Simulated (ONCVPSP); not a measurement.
Transferability test, ONCV potential for Np (Z = 93)

Np, optimised norm-conserving Vanderbilt (ONCV), made with ONCVPSP 4.0.1 (PBE, fully relativistic). Core [Xe] 4f14, reference 5d10 5f4 6s2 6p6 6d1 7s0.5 (charge +1.5). Waves: 6s+7s: rc 2.50 bohr, ncon 4, nbas 7, qcut 4.3 1/bohr, 3 projectors, debl 2.6 Ha; 6p: rc 2.80 bohr, ncon 3, nbas 6, qcut 6.2 1/bohr, 2 projectors, debl 0.5 Ha; 5d+6d: rc 1.60 bohr, ncon 3, nbas 7, qcut 11.7 1/bohr, 2 projectors; 5f: rc 1.05 bohr, ncon 4, nbas 9, qcut 10.4 1/bohr, 2 projectors, debl 0.4 Ha. Local part: polynomial inside 0.80 bohr (lpopt 2, dvloc0 3 Ha). Core correction: Teter function, fcfact 4.5, rcfact 1.2.

Open shells are filled in proportion to 2j + 1.

In the p channel the program set the typed energies aside and used -1.147, 0.250 Ha (j = l + 1/2; the other j can differ). In the f channel the program set the typed energies aside and used -0.488, 0.250 Ha (j = l + 1/2; the other j can differ).

Energies are relative to the spin-unpolarised reference configuration 5d10 5f4 6s2 6p6 6d1 7s0.5; without spin polarisation the order of configurations can differ from experiment.

| valence configuration | charge | ΔE all-electron (eV) | error AE − PS (meV) |
| --- | --- | --- | --- |
| 5d10 5f4 6s2 6p6 6d1 7s2 | 0 | -12.241 | -1.1 |
| 5d10 5f4 6s2 6p6 6d1 7s1 | +1 | -5.414 | -0.2 |
| 5d10 5f4 6s2 6p6 6d1 7s0 | +2 | 6.841 | -0.3 |
| 5d10 5f3 6s2 6p6 6d2 7s2 | 0 | -9.217 | +42 |

Levels in the configuration 5d10 5f4 6s2 6p6 6d1 7s2:

```
   level  all-electron (eV)  pseudo (eV)
5d j=5/2           -100.609     -100.542
5d j=3/2           -109.341     -109.252
5f j=7/2             -3.726       -3.721
5f j=5/2             -4.689       -4.665
6s j=1/2            -49.683      -49.667
6p j=3/2            -21.641      -21.652
6p j=1/2            -31.225      -31.228
6d j=5/2             -2.075       -2.078
6d j=3/2             -2.590       -2.592
7s j=1/2             -4.313       -4.312
```

Note: ghosts flagged at negative energy: s at -114.2 eV, p3/2 at -101.7 eV, p1/2 at -46.2 eV, d3/2 at -2071.3 eV; GHOST(+) flagged for f7/2 at 177.2 eV. A true bound ghost makes a file unfit for plane-wave use.

Run time: the ONCVPSP run behind this took 13 s of wall time on one thread (processor not recorded).
